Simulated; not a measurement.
Isolated molecules relaxed with PBE0-D4/def2-TZVP; ΔE leaves out vibrations. CBS: MP2 limit from def2 TZ/QZ plus the TZ coupled-cluster correction, frozen cores. Functionals use def2-TZVPP. B3LYP here is the variant with VWN-RPA as its local correlation; programs differ in this. One conformer a species, not always the lowest.

Reaction (ligand exchange at the Si–O bond): `CB(F)O[SiH3]` + `O[CH2][AlH][Cl]` → `[SiH3]O[CH2][AlH][Cl]` + `CB(O)F`

`CB(F)O[SiH3]`:

```xyz
11

C     1.200    1.244    1.143
B     0.629    0.105    0.243
F     1.448   -0.876   -0.168
O    -0.662    0.050   -0.152
Si   -1.486   -1.041   -1.091
H     2.027    1.749    0.635
H     1.622    0.823    2.061
H     0.448    1.985    1.411
H    -0.899   -1.092   -2.452
H    -2.885   -0.559   -1.160
H    -1.443   -2.388   -0.471
```

`O[CH2][AlH][Cl]`:

Cartesian coordinates in Å:
```
O -0.627 -1.519 0.402
C -0.595 -0.117 0.627
Al 0.563 0.905 -0.583
Cl 1.765 -0.327 -1.802
H 0.119 -1.771 -0.148
H -0.302 0.094 1.669
H -1.621 0.266 0.544
H 0.699 2.470 -0.709
```

`[SiH3]O[CH2][AlH][Cl]`:

Z-matrix (Å, degrees):
```
Si
Al 1 2.997
O 1 1.627 2 67.1
H 1 1.478 2 131.5 3 98.6
H 1 1.483 2 111.4 3 -109.2
H 1 1.536 2 38.7 3 164.1
Cl 2 2.112 1 115.0 3 130.7
C 2 1.997 1 58.2 3 21.5
H 2 1.579 1 106.9 3 -95.8
H 8 1.096 2 114.1 1 98.3
H 8 1.094 2 112.2 1 -140.1
```

`CB(O)F`:

```xyz
8

C    -0.315    0.765    0.599
B     0.304   -0.305   -0.350
O    -0.305   -1.489   -0.594
F     1.478   -0.065   -0.955
H    -0.466    1.706    0.061
H    -1.267    0.447    1.023
H     0.376    0.989    1.417
H     0.194   -2.047   -1.199
```

CCSD(T)/CBS gives -2.9 kcal/mol.

(1) Another level gave -2.9 kcal/mol. Which?
A. ωB97X-V/def2-TZVPP
B. PBE-D4/def2-TZVPP
C. HF/def2-TZVPP
D. B3LYP/def2-TZVPP

Largest T1 diagnostic among the species: 0.012.

Results:

(1) A. ωB97X-V -2.9, B3LYP -1.1, PBE-D4 -4.1, HF/def2-TZVPP 1.1 kcal/mol.

In def2-TZVPP, CCSD(T) changes the Hartree–Fock value by −4.4 kcal/mol (the triples alone add −0.7 kcal/mol) and MP2 changes it by −4.7 kcal/mol. The D4 term adds −1.2 kcal/mol with B3LYP and −0.6 kcal/mol with PBE0; it sums over pairs of atoms, weighted by their polarisabilities, and B3LYP, whose exchange is more repulsive, gets the larger term.

CCSD(T)/CBS has its own doubt, a few kJ/mol and more with outer-core shells, so smaller differences from it don't rank the levels.

Wall times of runs on species here (8 to 11 atoms): PBE-D4/def2-TZVPP single point (4 runs), 2.4 to 3.4 s each; PBE0-D4/def2-TZVPP single point (4 runs), 2.7 to 3.5 s each; wB97X-V/def2-TZVPP single point (4 runs), 7 to 11 s each; PBE0-D4/def2-TZVP relaxation (4 runs), 35 to 75 s each; CCSD(T)/def2-TZVPP single point (4 runs), 38 s to 2.6 min each; PBE0-D4/def2-TZVP vibrational analysis (3 runs), 94 s to 2.2 min each. They ran on 2 to 4 threads of various Arm Neoverse and Intel Xeon processors (where recorded). Some hosts were shared, so the times are rough. The program was a development build.
